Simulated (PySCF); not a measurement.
MnBr2 (sextet state).
Cartesian coordinates in Å at the PBE0-D3(BJ)/def2-SVP level; atoms count from 1:
```xyz
3
MnBr2 angstrom
Mn    -0.006   -0.032   -0.007
Br    -0.096   -0.144    2.319
Br     0.086    0.079   -2.332
```

The species is `[Br][Mn][Br]` [sextet].

The calculation used UKS PBE0, def2-TZVP with uncontracted s and p shells and three added tight s functions on Br Mn, non-relativistic, mean-field spin-orbit, GIAO (PySCF). Spin–spin part from the singly occupied natural orbitals, spin–orbit part to second order with van Wüllen's prefactor; DFT values of D for metal centres are rough and can miss the sign. Geometry: PBE0-D3(BJ)/def2-SVP; no solvent, vibrations or thermal averaging. Scalar relativity, which matters for contact couplings of copper and heavier atoms, is left out. No stability test was run, so a lower SCF solution isn't excluded.

What zero-field splitting does the calculation give?

D = +1.619 cm⁻¹ and E = 0.000 cm⁻¹, with E given the sign of D (E/D = 0.00; 0 is axial, 1/3 the rhombic limit). Point group D∞h requires E = 0. Diagonalised alone, the spin–spin tensor gives D = +0.131, E = 0.000 and the spin–orbit tensor D = +1.488, E = 0.000 cm⁻¹; in size the spin–orbit D is 11 times the other. The largest Mulliken spin population is on Mn1 (+4.96).

Express D in other units.

D = +48.53 GHz = +1727 mT (with g_iso = 2.0073) = +2.329 K = +200.7 μeV.

How are the Ms levels ordered at zero field if E is neglected?

E(Ms) = D[Ms² − S(S+1)/3], so Ms = ±1/2 at -4.317, Ms = ±3/2 at -1.079, Ms = ±5/2 at +5.396 cm⁻¹; the smallest |Ms| lies lowest because D is positive. The number of unpaired electrons is odd, so each pair stays degenerate at zero field (Kramers) whatever E is.

In the same approximation, how are the levels filled at 1.5 K?

kT = 1.04 cm⁻¹; counting both members of each ± pair, |Ms| = 1/2 holds 95.7 %, |Ms| = 3/2 holds 4.3 %, |Ms| = 5/2 holds 0.0 %.

Natural occupations around the open shell: 1.993, 1.000, 1.000, 1.000, 1.000, 1.000, 0.007. The unrestricted determinant has ⟨S²⟩ = 8.7682 (exact 8.7500), so spin contamination is small.

The PySCF run behind this (3 atoms in its input) took 5.2 min on one thread of Intel Xeon Platinum 8488C, with a peak memory of 1 GiB. The host was shared with other jobs, which can slow a run.
